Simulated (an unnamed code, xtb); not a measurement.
# Ranking isomers of CCuP2

3 gas-phase structures of CCuP2, found in a search over its isomers (lower ones may exist). Each was relaxed with GFN2-xTB:

A. `[Cu][C]1=P[P]1`, a doublet
B. `[P]=C=[P][Cu]`, a doublet
C. a doublet given by its coordinates

C (Å):

```yaml
atoms:
  - { symbol: C, position_ang: [-0.2257, 0.2431, 0.2957] }
  - { symbol: Cu, position_ang: [0.9173, -0.7570, -0.7997] }
  - { symbol: P, position_ang: [-0.6677, -1.2574, 0.8321] }
  - { symbol: P, position_ang: [0.4828, 1.5104, -0.4963] }
```

Close contacts (Å): C1–Cu2 1.87, C1–P3 1.65, C1–P4 1.65, Cu2–P3 2.33, Cu2–P4 2.33.

Problem. Which do you expect lowest at r2SCAN-D4/def2-SVP//GFN2-xTB, and how would the others follow?

Solution. Calculated order at r2SCAN-D4/def2-SVP//GFN2-xTB: C (0.0), B (6.0), A (16.8) kcal/mol.

Energies above the lowest of each column, in kcal/mol; the last columns are at r2SCAN-D4/def2-SVP geometries:

| structure | GFN2-xTB | HF/STO-3G | r2SCAN-D4/def2-SVP//GFN2-xTB | r2SCAN-D4/def2-SVP | CCSD(T)/def2-SVP |
| --- | --- | --- | --- | --- | --- |
| C | 1.0 | 0.0 | 0.0 | 0.0 | 0.0 |
| B | 2.1 | 19.1 | 6.0 | 6.1 | 5.0 |
| A | 0.0 | 27.0 | 16.8 | 16.1 | 17.5 |

CCSD(T)/def2-SVP puts C lowest; GFN2-xTB picks A. Open shells are spin-unrestricted, some with notable spin contamination. Large T1 diagnostics make some coupled-cluster values less sure.

Programs: unnamed code, xtb 6.7.1.

Wall times with 4 atoms in the input: unnamed code (18 runs), 6.3 s to 3.5 min each. They ran on one thread of AMD EPYC 7R43 (Zen 3). The hosts were shared, so the times are rough. The unnamed code was a development build.
